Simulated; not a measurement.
The selenium ion Se2+, configuration [Ar] 3d10 4s2 4p2.

Calculated with a radial shooting solver on a logarithmic mesh with Libxc functionals: scalar-relativistic Kohn-Sham, PBE, spin-polarised, spherical densities, finite nucleus; open shells are filled with parallel spins first; Fermi nuclear charge, rms radius 4.14 fm.

Energy parts (eV):
part                       energy
total                  -66092.116
kinetic                 67443.387
electron-nucleus      -158625.015
Hartree                 27462.684
exchange-correlation    -2373.172

Orbitals (lengths in bohr, moments of r in powers of bohr; r(90%) holds 90 % of the orbital's charge):
orbital  occ.  eigenvalue (eV)  r(90%)   <1/r>       <r^4>     <r^2>
1s up       1        -12528.00  0.0788   34.56  0.00001763  0.002616
1s down     1        -12527.87  0.0788   34.56  0.00001763  0.002616
2s up       1        -1629.962   0.303   7.632    0.003546   0.04527
2s down     1        -1629.901   0.303   7.632    0.003546   0.04527
2p up       3        -1436.458   0.279   7.475    0.002580   0.03585
2p down     3        -1436.342   0.279   7.474    0.002580   0.03585
3s up       1        -236.2101   0.856   2.488      0.2299    0.3793
3s down     1        -236.0394   0.855   2.489      0.2291    0.3790
3p up       3        -175.6865   0.902   2.336      0.2842    0.4078
3p down     3        -175.4901   0.901   2.337      0.2823    0.4070
3d up       5         -75.8184    1.05   2.032      0.5510    0.4961
3d down     5         -75.5384    1.04   2.038      0.5313    0.4900
4s up       1         -38.5349    2.48  0.7788       16.24     3.249
4s down     1         -36.3259    2.49  0.7849       16.41     3.244
4p up       2         -26.3685    2.94  0.6579       31.77     4.468
4p down     0         -24.1222    3.00  0.6550       33.99     4.581

The highest occupied level is 4p up at -26.369 eV. The spin density at the nucleus is -1.0121 e/bohr^3 (1s -0.2383, 2s 0.0862, 3s 0.0350, 4s -0.8950). The electron density at the nucleus is 4.029e+04 e/bohr^3 (large components only).

Timing: the run behind this took 0.23 s (wall time) on one thread of Arm Neoverse N1. The host was shared, so the time is rough.
